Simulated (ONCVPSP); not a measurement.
## Building the ONCV potential for W (Z = 74) (revPBE, non-relativistic).

Input for ONCVPSP 4.0.1:

```
# ATOM AND REFERENCE CONFIGURATION
# atsym  z   nc   nv     iexc    psfile
  W 74.00    9    4  -102130      upf
#
#   n    l    f
    1    0    2.00
    2    0    2.00
    2    1    6.00
    3    0    2.00
    3    1    6.00
    3    2   10.00
    4    0    2.00
    4    1    6.00
    4    2   10.00
    4    3   14.00
    5    0    2.00
    5    1    6.00
    5    2    4.00
#
# PSEUDOPOTENTIAL AND OPTIMIZATION
# lmax
    3
#
#   l,   rc,      ep,       ncon, nbas, qcut
    0    1.70    0.00    4    7    8.70
    1    1.55    0.00    4    7   10.30
    2    2.20    0.00    4    8    8.40
    3    0.80    0.00    3    7   25.90
#
# LOCAL POTENTIAL
# lloc, lpopt,  rc(5),   dvloc0
    4    5    0.60    0.00
#
# VANDERBILT-KLEINMAN-BYLANDER PROJECTORs
# l, nproj, debl
    0    2    1.30
    1    1    0.70
    2    2    3.30
    3    2    2.80
#
# MODEL CORE CHARGE
# icmod, fcfact, rcfact
    3    2.00    1.60
#
# LOG DERIVATIVE ANALYSIS
# epsh1, epsh2, depsh
   -4.00    5.00    0.02
#
# OUTPUT GRID
# rlmax, drl
    6.00    0.01
#
# TEST CONFIGURATIONS
# ncnf
    4
# nvcnf
#   n    l    f
    5
    4    3   14.00
    5    0    2.00
    5    1    6.00
    5    2    4.00
    6    0    2.00
#
    5
    4    3   14.00
    5    0    2.00
    5    1    6.00
    5    2    4.00
    6    0    1.00
#
    4
    4    3   14.00
    5    0    2.00
    5    1    6.00
    5    2    3.00
#
    6
    4    3   14.00
    5    0    2.00
    5    1    6.00
    5    2    3.00
    6    0    2.00
    6    1    1.00
#
```

Command:

```bash
oncvpspnr.x < W.dat > W.out
```

Resulting log (shortened: citation, most of the input echo, consistency checks and plot data are left out):

```
ONCVPSP  (Optimized Norm-Conservinng Vanderbilt PSeudopotential)
scalar-relativistic version 4.0.1

#   n    l    f        energy (Ha)
    1    0    2.00    -2.3434135E+03
    2    0    2.00    -3.8564862E+02
    2    1    6.00    -3.6966017E+02
    3    0    2.00    -8.8482110E+01
    3    1    6.00    -8.1076359E+01
    3    2   10.00    -6.7279779E+01
    4    0    2.00    -1.8170684E+01
    4    1    6.00    -1.5076307E+01
    4    2   10.00    -9.4409116E+00
    4    3   14.00    -2.0951980E+00
    5    0    2.00    -2.9460643E+00
    5    1    6.00    -2.0542182E+00
    5    2    4.00    -7.5060976E-01

Reference configufation results
  iterations    25
  all-electron total energy (Ha)   -1.52906497D+04

Begin loop to  construct optimized pseudo wave functions
and semi-local pseudopoentials for all angular momenta

WARNING wellstate: negative energy specified for n= 6 l=  0
WARNING scattering state with energy  0.25000000
WARNING will be used for the first projector

   Wellstate for l =  0  n =  7
     eigenvalue =   0.2500
     asymptotic potential =   0.7500
     half-point radius =  4.0191

Calculating optimized projector #   1

 for l=   0

    Fraction of norm inside rc  0.907098
    Optimizing pswf for qcut=   8.69 a_B^-1,  ecut=  37.74 Ha
    Residual kinetic energy error=  1.86D-07 Ha
 ERROR pspot:  first pseudo wave function has node,          program will stop
 ERROR pspot: try changing psp parameters for this l
```

oncvpspnr.x prints “scalar-relativistic version” in its banner although the run is non-relativistic.

The run stopped because the optimised pseudo-wave of the first projector has a node, so the radial equation cannot be inverted for a potential.

The run took about 0.27 s on one core of a shared server CPU.
